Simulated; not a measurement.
C$_{4}$H$_{12}$FInN$_{2}$, SMILES `C[N](C)[In]([F])[N](C)C`, 20 atoms. The species carries charge 0 and has multiplicity 1. Correlated methods include outer-core shells of In, which these sets cover unevenly. In: def2 effective core potential. Hardware: A = 4 threads of an AMD EPYC 7R13 on a shared host and a share of an NVIDIA H100 80 GB; B = 4 threads of an AMD EPYC 7R13 on a shared host. Correlated methods freeze the cores.

Q: Give the basis size and wall time and peak host memory of each of these runs. RKS PBE0-D4/def2-TZVP relaxation (24 steps) [A]; RKS ωB97M-V/def2-SVP energy [B]; RHF-CCSD(T)/def2-SVP energy [A]; RHF-CCSD(T)/def2-TZVPP energy [A]; RKS BLYP-D4/def2-TZVPP energy [A]; RKS HSE06 (plane-wave form)-D4/def2-TZVPP energy [A]; RKS ωB97M-V/def2-TZVPP energy and forces [A]; RKS BHLYP-D4/def2-TZVPP energy [A]; direct RPA on PBE orbitals/def2-TZVPP energy [A]; RKS PBE0-D4/def2-QZVPP energy [A]; RHF-MP2/def2-QZVPP energy [A]; RKS PBE0-D4/def2-SVP energy [B]. (Estimate.)

A: The calculation gave: Other jobs shared the machine, so times are rough.

```csv
level,job,functions,wall time,peak host memory (GiB)
RKS HSE06 (plane-wave form)-D4/def2-TZVPP,energy [A],435,3.1 s,1.1
RKS BLYP-D4/def2-TZVPP,energy [A],435,3.1 s,0.93
RKS PBE0-D4/def2-SVP,energy [B],184,3.2 s,0.75
RKS BHLYP-D4/def2-TZVPP,energy [A],435,4.6 s,0.94
RKS ωB97M-V/def2-TZVPP,energy and forces [A],435,5.5 s,1.1
RHF-CCSD(T)/def2-SVP,energy [A],184,5.5 s,0.82
RHF-MP2/def2-QZVPP,energy [A],841,6 s,1.5
RKS PBE0-D4/def2-QZVPP,energy [A],841,8 s,1.4
RKS ωB97M-V/def2-SVP,energy [B],184,9 s,0.95
direct RPA on PBE orbitals/def2-TZVPP,energy [A],435,10 s,2.1
RHF-CCSD(T)/def2-TZVPP,energy [A],435,47 s,0.92
RKS PBE0-D4/def2-TZVP,relaxation (24 steps) [A],339,54 s,0.99
```
